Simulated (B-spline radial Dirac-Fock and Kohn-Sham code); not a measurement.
**K-line shifts caused by a second vacancy in Th**

System: atomic thorium in the configuration [Rn] 6d2 7s1 7p1 (not the ground configuration).

Model: Dirac-Fock (average of configuration) total-energy differences with a finite nucleus, the Breit interaction including its frequency dependence, and self-energy and vacuum-polarisation corrections. Program: a B-spline atomic structure program. Each two-hole energy is an average over J within one jj subconfiguration, not an observable level; in light atoms, where LS coupling holds, the j-resolved values are not observed lines, and for a K spectator the Kα1 hypersatellite is nearly forbidden. The model has no electron correlation.

Lines without a spectator: Kα2 (K-L2) 89949.7 eV, Kα1 (K-L3) 93342.3 eV, Kβ3 (K-M2) 104804.6 eV, Kβ1 (K-M3) 105588.7 eV. Shifts in eV with one spectator hole (a dash: not computed, or left out as unreliable):

| spectator hole | Kα2 | Kα1 | Kβ3 | Kβ1 |
| --- | --- | --- | --- | --- |
| K (1s) | +1347.4 | +1507.4 | +1761.9 | +1800.3 |
| L2 (2p1/2) | +187.8 | +270.1 | – | +471.2 |
| L3 (2p3/2) | +110.2 | +132.9 | +300.5 | – |
| M2 (3p1/2) | – | +45.9 | +78.9 | +94.7 |
| M3 (3p3/2) | +18.32 | – | +56.3 | +59.1 |
| M4 (3d3/2) | +5.26 | +2.57 | – | – |
| M5 (3d5/2) | -1.09 | +4.40 | – | – |
